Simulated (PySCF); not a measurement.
Mapped SMILES: `[CH3:1][CH2:2][CH2:3][CH2:4][N+:5](=[O:6])[O-:7]`; H(Xn) means a hydrogen on atom n.

GIAO shifts from PySCF on PBE0-D3(BJ)/def2-TZVP geometries (one conformer, non-relativistic, equivalent nuclei averaged), against TMS at the same level and in the same medium; PCM means IEF-PCM chloroform.

Measured (solution, not stated per compound (mostly CDCl3 or CCl4); Pretsch, Buehlmann, Badertscher, Structure Determination of Organic Compounds, 4th ed. (2009)): H(C4) 4.47, H(C3) 2.07, H(C2) 1.50, H(C1) 1.07 ppm.

Which unscaled values do B97-2/pcSseg-2, gas; WP04/pcSseg-2, PCM; wB97X-D/pcSseg-2, PCM give, and how close are they?

Answers


```csv
atoms,measured,"B97-2/pcSseg-2, gas","WP04/pcSseg-2, PCM","wB97X-D/pcSseg-2, PCM"
H(C4),4.47,4.35,4.55,4.56
H(C3),2.07,2.01,2.08,2.05
H(C2),1.50,1.40,1.34,1.34
H(C1),1.07,1.03,1.01,1.01
```

Mean absolute error for 1H: B97-2/pcSseg-2, gas 0.08, WP04/pcSseg-2, PCM 0.08, wB97X-D/pcSseg-2, PCM 0.08 ppm.

Wall times with 16 atoms in the input: B97-2/pcSseg-2 NMR shielding, 68 s; WP04/pcSseg-2 NMR shielding, 71 s; wB97X-D/pcSseg-2 NMR shielding, 93 s. They ran on one thread of Arm Neoverse V1. Each time covers all that its run computed. The hosts were shared, so the times are rough.
